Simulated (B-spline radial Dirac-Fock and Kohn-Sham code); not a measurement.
## Form factor and incoherent scattering function of Es⁵¹⁺

System: Es⁵¹⁺, configuration [Kr] 4d10 4f2.

Input of the calculation (task.json; shells as n, l, electrons):

```json
{"items": [{
  "Z": 99,
  "q": 51,
  "cfg": [[1, 0, 2], [2, 0, 2], [2, 1, 6], [3, 0, 2], [3, 1, 6], [3, 2, 10], [4, 0, 2], [4, 1, 6], [4, 2, 10], [4, 3, 2]],
  "A": 252,
  "rrms": 5.8505,
  "do": ["scatter"],
  "s": [0.0, 0.08, 0.1, 0.13, 0.16, 0.2, 0.24, 0.3, 0.38, 0.47, 0.58, 0.72, 0.9, 1.12, 1.39, 1.73, 2.15, 2.67, 3.32, 4.12, 5.13, 6.37, 7.92],
  "pz": [0, 0.1, 0.15, 0.21, 0.3, 0.44, 0.64, 0.93, 1.3, 2.0, 2.8, 4.1, 6.0, 8.6, 13.0, 18.0, 26.0, 38.0, 55.0, 80.0, 120.0],
  "hv_scatter": [1000, 5000, 8047.8, 10000, 20000, 30000, 50000, 200000]
}]}
```

Command: `python xray_run.py task.json out`

These are calculated numbers from a B-spline atomic structure program; the model is Dirac-Fock densities. f₀ is the Fourier transform of the spherical electron density, S the Waller-Hartree incoherent function, and s = sin θ/λ.

```
s (Å⁻¹)      f₀       S
      0  48.000   0.000
   0.08  47.896   0.083
    0.1  47.837   0.129
   0.13  47.725   0.217
   0.16  47.584   0.328
    0.2  47.353   0.509
   0.24  47.072   0.728
    0.3  46.563   1.122
   0.38  45.726   1.762
   0.47  44.588   2.617
   0.58  42.954   3.817
   0.72  40.567   5.513
    0.9  37.178   7.826
   1.12  32.885  10.646
   1.39  27.920  13.897
   1.73  22.777  17.585
   2.15  18.401  21.603
   2.67  15.195  25.780
   3.32  12.603  29.746
   4.12   9.868  33.209
   5.13   7.163  36.352
   6.37   5.388  39.162
   7.92   4.407  41.615
```

f₀ starts at the number of electrons, 48, and has fallen to half at s ≈ 1.65 Å⁻¹. The sum of ⟨r²⟩ over the electrons is 2.218 bohr².
